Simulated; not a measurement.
Removal energies from the astatine ion At6+, [Xe] 4f14 5d10 6s1, by Delta-SCF beside the eigenvalue of the level emptied. Calculated with a radial shooting solver on a logarithmic mesh with Libxc functionals: Dirac Kohn-Sham, relativistic LDA (MacDonald-Vosko exchange, VWN5 correlation), spin-unpolarised, spherical densities, finite nucleus; Fermi nuclear charge, rms radius of each element as measured or else 0.836 A^(1/3) + 0.57 fm. Sub-shells are occupied by j as written (lower j first in brackets).

removed from	final configuration	Delta-SCF (eV)	-eigenvalue (eV)
6s1/2	[Xe] 4f14 5d10	88.077	81.730
5d5/2	[Xe] 4f14 5d(3/2: 4, 5/2: 5) 6s1	116.17	106.73
5d3/2	[Xe] 4f14 5d(3/2: 3, 5/2: 6) 6s1	120.47	110.84
5p3/2	[Kr] 4d10 4f14 5s2 5p(1/2: 2, 3/2: 3) 5d10 6s1	188.98	178.24

Run times: 5 timed runs behind this needed 0.11 to 0.15 s of wall time each (median 0.13 s), on one thread (processor not recorded).
